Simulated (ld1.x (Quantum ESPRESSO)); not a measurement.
Pseudopotential generation for vanadium: ultrasoft, PBE, fully relativistic.

ld1.x (Quantum ESPRESSO) 7.5 was run on this input:

```
&input
   title='V', zed=23., rel=2, dft='PBE', iswitch=3,
   config='[Ar] 3d3 4s1.5 4p0', rel_dist='average',
   nld=5, rlderiv=4.20, eminld=-3.0, emaxld=5.0, deld=0.02
 /
 &inputp
   pseudotype=3, tm=.true., lloc=-1, rcloc=1.75,
   nlcc=.false.,
   which_augfun='PSQ', rmatch_augfun_nc=.true.,
   file_pseudopw='V.UPF', file_wfcaegen='ae.wfc', file_wfcncgen='nc.wfc', file_beta='beta', file_chi='chi', file_wfcusgen='us.wfc'
 /
6
4S  1  0   1.50   0.00  1.45  1.95  0.0
4S  1  0   0.00   0.05  1.45  1.95  0.0
4P  2  1   0.00   0.00  3.20  3.85  0.0
4P  2  1   0.00   0.85  3.20  3.85  0.0
3D  3  2   3.00   0.00  1.50  2.05  0.0
3D  3  2   0.00   0.40  1.50  2.05  0.0
 &test
   configts(1)='3d3 4s1.5 4p0'
 /
```

Command:

```bash
ld1.x < V.in > V.out
```

Resulting log (shortened: banner, matrices, multipoles, cross overlaps and the repeated all-electron block are left out):

```
[... start of the log left out ...]
       Zero norm: self consistency problem; state:  3 (l=  0, j=0.5)

     ------------------- End of pseudopotential generation -------------------

     Computing logarithmic derivative in   4.19241

       Warning: n=3, l=2 expected 0 nodes, found 1
       Setting wfc to zero for this iteration
       (This warning will only be printed once per wavefunction)

       Zero norm: self consistency problem; state:  1 (l=  2, j=1.5)
       Zero norm: self consistency problem; state:  2 (l=  2, j=2.5)
       Zero norm: self consistency problem; state:  3 (l=  0, j=0.5)
       Zero norm: self consistency problem; state:  3 (l=  0, j=0.5)
       Zero norm: self consistency problem; state:  3 (l=  0, j=0.5)
       Zero norm: self consistency problem; state:  3 (l=  0, j=0.5)
       Zero norm: self consistency problem; state:  3 (l=  0, j=0.5)
       Zero norm: self consistency problem; state:  3 (l=  0, j=0.5)
       Zero norm: self consistency problem; state:  3 (l=  0, j=0.5)
       Zero norm: self consistency problem; state:  3 (l=  0, j=0.5)
       Zero norm: self consistency problem; state:  3 (l=  0, j=0.5)
       Zero norm: self consistency problem; state:  3 (l=  0, j=0.5)
       Zero norm: self consistency problem; state:  3 (l=  0, j=0.5)
       Zero norm: self consistency problem; state:  3 (l=  0, j=0.5)
       Zero norm: self consistency problem; state:  3 (l=  0, j=0.5)
       Zero norm: self consistency problem; state:  3 (l=  0, j=0.5)
       Zero norm: self consistency problem; state:  3 (l=  0, j=0.5)
       Zero norm: self consistency problem; state:  3 (l=  0, j=0.5)
       Zero norm: self consistency problem; state:  3 (l=  0, j=0.5)

 %%%%%%%%%%%%%%%%%%%%%%%%%%%%%%%%%%%%%%%%%%%%%%%%%%%%%%%%%%%%%%%%%%%%%%%%%%%%%%
     Error in routine run_pseudo (1):
     Errors in PS-KS equation
 %%%%%%%%%%%%%%%%%%%%%%%%%%%%%%%%%%%%%%%%%%%%%%%%%%%%%%%%%%%%%%%%%%%%%%%%%%%%%%

     stopping ...
```

The run stopped because the pseudo-atom solver did not find the valence states with the expected number of nodes, which is the usual sign of a ghost state.

The run took about 0.73 s on one core of a shared server CPU.
